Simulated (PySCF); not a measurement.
Relativistic effects on the NMR shieldings of SMILES [O+]#[C-]->[Ru+]1234([SH])(<-[C-]#[O+])<-[cH]5[cH]->1[cH]->2[cH-]->3[cH]->45, C₇H₆O₂RuS

Bonds: Ru1-C2, Ru1-C3, Ru1-C4, Ru1-C5, Ru1-C6, Ru1-C12, Ru1-C14, Ru1-S16, C2-C3, C2-C6, C3-C4, C4-C5, C5-C6, C12-O13, C14-O15. C2 carries H7; C3 carries H8; C4 carries H9; C5 carries H10; C6 carries H11; S16 carries H17.

Calculated values (PySCF integrals, density fitting): GIAO shieldings, PBE0/pcSseg-1 (x2c-TZVPall-2c with s functions decontracted on Ru, pcSseg-1 with s functions decontracted on S), isolated molecule, Gaussian nuclear model, structure from PBE0-D3(BJ)/def2-SVP.

Equivalent atoms are averaged.

Isotropic shieldings, SFX2C-1e:
```tsv
atoms	σ (ppm)
Ru1	124
S16	976.8
O13/O15	-80.3
C2/C3/C4/C5/C6	91.2
C12/C14	-41.2
H7/H8/H9/H10/H11	26.11
H17	34.14
```

(1) What does spin–orbit coupling add to each value?

(2) How much does spin–orbit coupling lower the total energy, and what happens to the HOMO–LUMO gap?

## Answers

(1) 
```csv
atoms,place against the nearest atom past Zn,spin change,"σ, full (ppm)"
Ru1,itself,+546,669
S16,bonded,+24.7,1001.5
O13/O15,2 bonds away,+1.7,-78.6
C2/C3/C4/C5/C6,bonded,+1.1,92.2
C12/C14,bonded,+14.6,-26.6
H7/H8/H9/H10/H11,2 bonds away,-0.17,25.95
H17,2 bonds away,+0.55,34.69
```

Spin change: spin–orbit X2C less spin-free X2C; at a heavy nucleus it also holds the spin-dependent field terms, which shield all compounds of the element alike (a few ppm at F already). Among H and C the largest spin change is at C12/C14 (bonded): shielded by 14.6 ppm, so its chemical shift falls against a spin-free estimate.

(2) With screened-nuclear spin–orbit coupling the energy falls by 9.7 eV, nearly all of it in the cores of the heavy atoms; the gap goes from 4.63 to 4.62 eV.

Of two timed runs behind this (inputs of 17 atoms), the shorter needed 4.5 min of wall time and the longer 15 min, on one thread of Arm Neoverse V2. The hosts were shared with other jobs, which can slow a run.
